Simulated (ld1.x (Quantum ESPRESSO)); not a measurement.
## Pr: TM pseudisation with PBEsol, scalar-relativistic reference atom.

Pr, norm-conserving Troullier–Martins (Kleinman–Bylander form), made with ld1.x (Quantum ESPRESSO) 7.5 (PBEsol, scalar-relativistic). Core [Kr] 4d10 4f2, reference 5s2 5p6 5d1.5 6s1.5 6p0. Waves: 5p (bound): rc 2.40 bohr; 5d (bound): rc 3.30 bohr; 5s (bound): rc 2.60 bohr. Local part: the s channel. Core correction: none.

Occupied shells without a wave of their own: 6s. They enter only through the test configuration that unscreens the potential.

All-electron outer shells of the reference configuration (PBEsol, scalar-relativistic, ld1.x):

| shell | level (eV) | outermost node (bohr) | outermost maximum (bohr) |
| --- | --- | --- | --- |
| 4d | -115.93 | 0.30 | 0.64 |
| 5s | -41.35 | 0.73 | 1.33 |
| 5p | -23.20 | 0.79 | 1.51 |
| 4f | -5.42 | – | 0.68 |
| 6s | -3.55 | 1.78 | 3.71 |
| 5d | -2.52 | 0.90 | 2.14 |
| 6p | -1.18 | 2.12 | 4.94 |

Question: Does the generator finish with these settings?

Answer: Yes, a potential is produced.

Question: What does a ghost test show?

Answer: No extra level below or beside the all-electron valence levels (p, d, s, f tested).

Question: Tests: 5s2 5p6 5d1 6s2 6p0; 5s2 5p6 5d1 6s1 6p0; 5s2 5p6 5d1 6s0 6p0; 5s2 5p6 5d0 6s2 6p1; 5s2 5p6 5d1 6s0 6p1; 5s1 5p6 5d1 6s2 6p0; 5s2 5p5 5d1 6s2 6p0. Which has the largest error in its energy relative to the reference configuration, and how large is it?

Answer: 5s2 5p6 5d1 6s0 6p0, with -3601 meV (all-electron minus pseudo) on +16.95 eV.

Time and hardware: the calculation behind this took 5.3 s on one thread (processor not recorded).
